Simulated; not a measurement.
Results of a calculation; reference values are marked as such.
Task: Mean orbital radii <r> (bohr) of neutral hassium, [Rn] 5f14 6d6 7s2, of relativity; Dirac values are averaged over j with weights 2j + 1. Spin-unpolarised spherical Kohn-Sham, PBE, point nucleus unless stated (finite: rms radius 5.9666 fm), a radial shooting solver on a logarithmic mesh with Libxc functionals. A level marked "c x" has the speed of light scaled by that factor and shares open shells by 2j + 1; other Dirac levels either fill j = l - 1/2 first or share by 2j + 1.

shell       non-rel.
4p            0.2941
4d            0.2857
4f            0.2646
5s            0.5868
5p            0.6026
5d            0.6419
6s             1.270
5f            0.7624
6p             1.396
6d             1.946
7s             3.648
7p (empty)     5.030

Give the values at the level "Dirac, low j first".

Result: 
shell       Dirac, low j first  change of magnitude (%)
4p                      0.2683                    -8.79
4d                      0.2810                    -1.63
4f                      0.2686                    +1.50
5s                      0.4868                   -17.04
5p                      0.5543                    -8.01
5d                      0.6386                    -0.52
6s                       1.025                   -19.27
5f                      0.8061                    +5.73
6p                       1.283                    -8.07
6d                       2.130                    +9.47
7s                       2.793                   -23.43
7p (empty)                   -                        -

Run times: of two timed runs behind this, the shorter took 0.15 s of wall time and the longer 0.24 s, on one thread of Arm Neoverse V2. The hosts were shared, so the times are rough.
